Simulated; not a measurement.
Bk92+, 5 electrons, occupied as [He] 2s2 2p1 (the NIST ground configuration).

Calculated with a radial shooting solver on a logarithmic mesh with Libxc functionals: Dirac Kohn-Sham, LB94 model potential, spin-unpolarised, spherical densities, finite nucleus; open shells fill j = l - 1/2 first; Fermi nuclear charge, rms radius 5.82 fm (estimated from 0.836 A^(1/3) + 0.57 fm).

Energy parts (Ry):
kinetic: 42809.7272
electron-nucleus: -73401.4487
Hartree: 826.2795
(The LB94 potential has no energy functional, so no total or exchange-correlation energy is given.)

Orbitals (lengths in bohr, moments of r in powers of bohr; r(max) is where P^2 peaks):
| orbital | occ. | eigenvalue (Ry) | <r^2> | <1/r> | r(max) | <r> |
|---|---|---|---|---|---|---|
| 1s1/2 | 2 | -10665.79 | 0.0002229 | 135.5 | 0.007346 | 0.01255 |
| 2s1/2 | 2 | -2687.574 | 0.003074 | 35.88 | 0.04382 | 0.05040 |
| 2p1/2 | 1 | -2661.129 | 0.002050 | 35.91 | 0.03042 | 0.04013 |
| 2p3/2 | 0 | -2259.220 | 0.003076 | 25.20 | 0.03966 | 0.05037 |

The highest occupied level is 2p1/2 at -36207 eV. For comparison, the ionisation energy in NIST's Atomic Spectra Database is 36200 eV (theoretical). In exact Kohn-Sham theory the highest level is minus the ionisation energy, but local and semilocal functionals leave it too shallow, through self-interaction and a potential that decays too fast; potentials with the right tail come closer.

Beside tabulated values, note that spin-unpolarised runs miss the spin-polarisation part of the exchange energy of open shells.

Time and hardware: the run behind this needed 0.05 s (wall time) on one thread (processor not recorded).
